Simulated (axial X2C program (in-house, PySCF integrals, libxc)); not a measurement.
# Spin–orbit effects down a group: molecules with B, MP2

Computed with an in-house relativistic program for diatomic molecules, spin-free (one-electron X2C) or two-component (2c: spin–orbit coupling with atomic mean-field Coulomb and Gaunt terms, which also bring small scalar terms), in Dyall basis sets with cores contracted in-house; open shells are unrestricted.

Basis sets: At dyall-cv3z, B dyall-v3z, Br dyall-cv3z, Cl dyall-av3z, F dyall-av3z, I dyall-cv3z. Frozen shells (counts by l): BF F 1s, B 1s, 10 electrons correlated; BCl Cl 2s1p, B 1s, 10 electrons correlated; BBr Br 3s2p1d, B 1s, 10 electrons correlated; BI I 4s3p2d, B 1s, 10 electrons correlated; BAt At 5s4p3d1f, B 1s, 10 electrons correlated. Where the outer core of a metal is frozen, bonds come out longer and ionisation energies lower.

```tsv
molecule	spin-free state	Re (Å)	ωe (cm⁻¹)	De (eV)	2c state	Re 2c (Å)	ωe 2c (cm⁻¹)	De 2c (eV)
BF	M_S = 0, Λ = 0	1.271	1386.8	8.08	Ω = 0	1.271	1387.1	8.07
BCl	M_S = 0, Λ = 0	1.714	854.5	5.35	Ω = 0	1.714	854.3	5.32
BBr	M_S = 0, Λ = 0	1.879	706.9	4.54	Ω = 0	1.880	706.1	4.39
BI	M_S = 0, Λ = 0	2.123	593.9	3.65	Ω = 0	2.125	591.0	3.37
BAt	M_S = 0, Λ = 0	2.218	552.7	3.28	Ω = 0	2.238	531.5	2.56
```

**Question.** Work out the shifts from the spin-free to the two-component result.

**Answer.** 

```tsv
molecule	2c state	ΔRe (Å)	Δωe (cm⁻¹)	ΔDe (eV)
BF	Ω = 0	0.000	0.3	-0.01
BCl	Ω = 0	0.000	-0.2	-0.03
BBr	Ω = 0	0.001	-0.8	-0.15
BI	Ω = 0	0.002	-2.9	-0.28
BAt	Ω = 0	0.020	-21.2	-0.72
```

Shifts of one unit in the last digit are rounding.

Each entry is the lowest single determinant of a limited PBE0 search at one distance. De goes to single-determinant-based atoms at the same level (for ions the charge split of lowest energy) and is withheld (n/a) where an atom does not fit its ground term or J level. Main or longest-lived isotopes.

Run times: 10 timed runs behind this (inputs of 2 atoms) took 0.94 to 6.2 s of wall time each (median 1.9 s), on one thread of various AMD EPYC, Arm Neoverse and Intel Xeon processors. The hosts were shared with other jobs, which can slow a run.
